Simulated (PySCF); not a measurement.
One of the candidates below gave these computed data.

All candidates are C4H5Cl2F.

- Rotational structure: rotational constants A, B, C: 2.551, 1.127, 0.823 GHz [PBE0-D3(BJ)/def2-SVP]
- Dipole: 2.06 D [B3LYP/def2-SVPD]
- UV, first state: lowest singlet excitation: 6.65 eV (186 nm, f = 0.004) [TDDFT B3LYP/def2-SVPD]
- UV, strongest line: among the 6 lowest singlet transitions: S5 at 7.41 eV (167 nm, f = 0.043) [TDDFT B3LYP/def2-SVPD]
- Polarisability: 76.3 au [B3LYP/def2-SVPD]

Gas-phase values; electronic properties from PySCF, density fitting. Levels stand in brackets. One conformer (not necessarily the lowest) at the PBE0-D3(BJ)/def2-SVP geometry, without solvent, vibrations or thermal averaging.

Question: Which candidate is it?
A. `FC/C=C\C(Cl)Cl`
B. `FC/C=C/C(Cl)Cl`
C. `F[C@@H]1C[C@H]1C(Cl)Cl`

Answer: C. It is `F[C@@H]1C[C@H]1C(Cl)Cl`. Numbering: `[F:1][C@@H:2]1[CH2:3][C@H:4]1[CH:5]([Cl:6])[Cl:7]`. Its formula, C4H5Cl2F, gives 1 degree of unsaturation: 1 ring and 0 π bonds in the structure found. S1 is mainly HOMO→LUMO (weight 0.92); the largest Löwdin shares of the orbital it empties are 0.32 on an alkyl chlorine, 0.16 on a three-membered-ring carbon, 0.15 on an alkyl chlorine and 0.14 on the sp3 C–F carbon, of the orbital it fills 0.34 on an alkyl chlorine, 0.31 on an alkyl chlorine and 0.25 on the CHCl2 carbon. The optimised geometry has point group C1 and is an asymmetric top.

The others, at the same levels:
- `FC/C=C/C(Cl)Cl` fails: its computed lowest singlet excitation is 6.22 eV (199 nm, f = 0.000) (against 6.65 eV), strongest line among the 6 lowest singlet transitions is S2 at 6.30 eV (197 nm, f = 0.207) (against S5 at 7.41 eV) and static isotropic polarisability is 82.7 au (against 76.3 au).
- `FC/C=C\C(Cl)Cl` fails: its computed lowest singlet excitation is 5.80 eV (214 nm, f = 0.137) (against 6.65 eV), static isotropic polarisability is 78.7 au (against 76.3 au) and rotational constant A is 2.215 GHz (against 2.551 GHz).

Each candidate is one conformer, not necessarily the lowest. The conformers computed, where there is a choice (atom-mapped SMILES and torsion angles):
- `[F:1][C@@H:2]1[CH2:3][C@H:4]1[CH:5]([Cl:6])[Cl:7]`: C3–C4–C5–Cl6 -81°
- `[F:1][CH2:2]/[CH:3]=[CH:4]/[CH:5]([Cl:6])[Cl:7]`: F1–C2–C3–C4 0°, C3–C4–C5–Cl6 -119°
- `[F:1][CH2:2]/[CH:3]=[CH:4]\[CH:5]([Cl:6])[Cl:7]`: F1–C2–C3–C4 155°, C3–C4–C5–Cl6 54°

Wall-clock times with 12 atoms in the input: TDDFT B3LYP/def2-SVPD (3 runs), 64 to 72 s each; PBE0-D3(BJ)/def2-SVP geometry optimisation (2 runs), 2.2 to 3.8 min each. They ran on one thread (processor not recorded). This isn't a like-for-like benchmark.
